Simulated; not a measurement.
`C[O][Mo](=[O])([OH])([OH])[F]`, 12 atoms. Charge 0, multiplicity 1. Correlated methods include outer-core shells of Mo, which these sets cover unevenly. Mo takes the def2 core potential. All runs use 4 threads of an Oxide Virtual Turin-like on a shared host. Correlated methods freeze the cores.

How many basis functions does each run have, and how long does it take? RKS SPW92 (LDA)/def2-TZVPP energy; RKS B2PLYP (frozen core)/def2-TZVPP energy; RHF-CCSD(T)/def2-SVP energy; RKS PBE-D4/def2-TZVPP energy and forces; RKS PBE0-D4/def2-TZVP relaxation (21 steps); RKS PBE0-D4/def2-TZVP frequencies; RKS ωB97M-V/def2-QZVPP energy; RHF-MP2/def2-TZVPP energy; RKS PBE0-D4/def2-QZVPP energy; RKS PBE-QIDH (frozen core)/def2-TZVPP energy; RKS ωB97M-V/def2-SVP energy; direct RPA on PBE orbitals/def2-TZVPP energy. (An estimate is asked.)

The calculation gave: Other jobs shared the machine, so times are rough.

```json
{"level": "RKS SPW92 (LDA)/def2-TZVPP", "job": "energy", "functions": "312", "wall time": "2.7 s", "peak host memory (GiB)": "0.48"}
{"level": "RKS PBE-D4/def2-TZVPP", "job": "energy and forces", "functions": "312", "wall time": "4.3 s", "peak host memory (GiB)": "0.49"}
{"level": "RKS ωB97M-V/def2-SVP", "job": "energy", "functions": "140", "wall time": "7.5 s", "peak host memory (GiB)": "0.64"}
{"level": "RHF-MP2/def2-TZVPP", "job": "energy", "functions": "312", "wall time": "7.5 s", "peak host memory (GiB)": "1"}
{"level": "RKS PBE-QIDH (frozen core)/def2-TZVPP", "job": "energy", "functions": "312", "wall time": "10 s", "peak host memory (GiB)": "1.1"}
{"level": "direct RPA on PBE orbitals/def2-TZVPP", "job": "energy", "functions": "312", "wall time": "13 s", "peak host memory (GiB)": "1.1"}
{"level": "RKS B2PLYP (frozen core)/def2-TZVPP", "job": "energy", "functions": "312", "wall time": "15 s", "peak host memory (GiB)": "1.2"}
{"level": "RKS PBE0-D4/def2-QZVPP", "job": "energy", "functions": "573", "wall time": "16 s", "peak host memory (GiB)": "2.5"}
{"level": "RKS ωB97M-V/def2-QZVPP", "job": "energy", "functions": "573", "wall time": "32 s", "peak host memory (GiB)": "3"}
{"level": "RHF-CCSD(T)/def2-SVP", "job": "energy", "functions": "140", "wall time": "39 s", "peak host memory (GiB)": "1.4"}
{"level": "RKS PBE0-D4/def2-TZVP", "job": "relaxation (21 steps)", "functions": "256", "wall time": "2.1 min", "peak host memory (GiB)": "0.9"}
{"level": "RKS PBE0-D4/def2-TZVP", "job": "frequencies", "functions": "256", "wall time": "5.1 min", "peak host memory (GiB)": "0.85"}
```
